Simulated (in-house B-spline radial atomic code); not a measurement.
The outermost shell (largest non-relativistic mean radius) with and without relativity; Dirac values are averaged over j. Computed with an all-electron radial atomic-structure program (B-spline basis): non-relativistic Hartree-Fock and Dirac-Hartree-Fock, averages of the configuration (point nuclei without relativity, finite nuclei with it).

| ion | configuration | outermost shell | radius non-relativistic (bohr) | radius Dirac (bohr) | radius change (%) | level non-relativistic (eV) | level Dirac (eV) | spin-orbit splitting (eV) |
| --- | --- | --- | --- | --- | --- | --- | --- | --- |
| Zn | [Ar] 3d10 4s2 | 4s | 2.8977 | 2.8484 | -1.7031 | -7.960 | -8.1263 | - |
| Te | [Kr] 4d10 5s2 5p4 | 5p | 2.7011 | 2.6771 | -0.88625 | -9.540 | -9.5151 | 0.87551 |
| Gd | [Xe] 4f7 5d1 6s2 | 6s | 4.554 | 4.276 | -6.1046 | -5.033 | -5.4374 | - |
| Rn | [Xe] 4f14 5d10 6s2 6p6 | 6p | 2.5434 | 2.4688 | -2.934 | -11.647 | -11.868 | 4.2546 |

Time and hardware: 8 timed runs behind this took 0.06 to 2.5 s of wall time each (median 0.73 s), on one thread (processor not recorded).
